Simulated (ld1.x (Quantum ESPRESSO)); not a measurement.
**Ga (Z = 31): ultrasoft pseudisation with PBE, scalar-relativistic reference atom.**

```json
{"Element": "Ga (Z = 31)", "Generator": "ld1.x (Quantum ESPRESSO) 7.5", "Type": "ultrasoft", "Functional": "PBE", "Relativity": "scalar-relativistic", "Frozen core": "[Ar] 3d10", "Valence charge": "3", "Reference configuration": "4s2 4p1", "Partial waves": "4s (bound): rcut 0.85, rcutus 0.90 bohr; 4s channel at -0.35 Ry: rcut 0.85, rcutus 0.90 bohr; 4p (bound): rcut 2.65, rcutus 3.20 bohr; 4p channel at 2.95 Ry: rcut 2.65, rcutus 3.20 bohr", "Local potential": "all-electron potential smoothed inside 2.10 bohr (lloc = -1)", "Core correction": "none", "Augmentation charge": "built from norm-conserving waves at rcut, not smoothed further"}
```

All-electron outer shells of the reference configuration (PBE, scalar-relativistic, ld1.x):

```tsv
shell	level (eV)	outermost node (bohr)	outermost maximum (bohr)
3p	-98.86	0.24	0.56
3d	-19.15	–	0.53
4s	-8.95	0.81	1.90
4p	-2.58	0.87	2.53
```

Task: Is a potential produced?

Result: No. ld1.x (Quantum ESPRESSO) 7.5 stopped with "run_pseudo: Errors in PS-KS equation": the pseudo-atom solver did not find the valence states with the expected number of nodes, which is the usual sign of a ghost state. Before that it printed "Warning: n=1, l=0 expected 0 nodes, found 1".

Run time: the calculation behind this lasted 0.76 s of wall time on one thread (processor not recorded).
